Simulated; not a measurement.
Input (CCSD(T)/def2-SVPD):

Input:
```yaml
crystal:
  periodic: [false, false, false]
  atoms:
    - {symbol: Ga, position_ang: [0.00000000, 0.00000000, 0.00000000]}
    - {symbol: Cl, position_ang: [-0.00000000, -0.00000000, -2.03809334]}
    - {symbol: Cl, position_ang: [0.00000000, 0.00000000, 2.03809334]}
basis:
  gaussian:
    orbitals: def2-SVPD
total_charge: 1
magnetization: {spin_polarized: false}
correlation: {method: ccsd_t, electrons: outside_noble_gas}
output: {forces: true}
```

Output:

```
Functional definition: HF
integrals: 0.10 GiB planned
851 factors; integrals over basis functions are off by at most 6.2e-4 eV
mean field: 0.40 GiB planned
mean field evaluation 1: about -77319.8705 eV, gradient 2.7e1 eV
mean field evaluation 2: about -77319.9057 eV, gradient 2.7e1 eV
mean field evaluation 4: about -77322.0078 eV, gradient 2.4e0 eV
mean field evaluation 8: about -77322.0229 eV, gradient 1.2e-1 eV
mean field evaluation 16: about -77321.4441 eV, gradient 1.6e1 eV
mean field -77322.02299149 eV, -2841.5319341876 hartree, gradient 1.4e-6 eV, S^2 0.000000; 0 other end points of the search recorded, 0 dependent functions left out
24 core orbitals not correlated
reference -77322.02299149 eV, -2841.5319341876 hartree; 8, 8 occupied and 60, 60 virtual orbitals, 851 factors
densities: 0.27 GiB planned
second order -8.91278853 eV of doubles, -0.00000000 eV of singles
coupled cluster: 0.20 GiB planned
cycle   1  -9.39686902 eV  change   -4.8e-1 eV  update   6.8e-2
cycle   2  -9.57313728 eV  change   -1.8e-1 eV  update   2.0e-2
cycle   3  -9.61887289 eV  change   -4.6e-2 eV  update   1.2e-2
cycle   4  -9.61548462 eV  change    3.4e-3 eV  update   2.6e-3
cycle   5  -9.61409004 eV  change    1.4e-3 eV  update   7.1e-4
cycle   6  -9.61395152 eV  change    1.4e-4 eV  update   2.0e-4
cycle   7  -9.61396171 eV  change   -1.0e-5 eV  update   4.8e-5
cycle   8  -9.61397157 eV  change   -9.9e-6 eV  update   1.6e-5
cycle   9  -9.61396978 eV  change    1.8e-6 eV  update   5.2e-6
perturbative correction -0.29496188 eV, -0.0108396490 hartree
the calculation of the forces begins
Total energy: -77331.93192315 eV, -2841.8960807095 hartree
Atom 0 at     0.000000     0.000000     0.000000 Å, force     0.000000    -0.000000    -0.000000 eV/Å
Atom 1 at    -0.000000    -0.000000    -2.038093 Å, force    -0.000000    -0.000000    -0.702125 eV/Å
Atom 2 at     0.000000     0.000000     2.038093 Å, force     0.000000     0.000000     0.702125 eV/Å
Dipole moment:    -0.000000     0.000000     0.000000 e Å
```
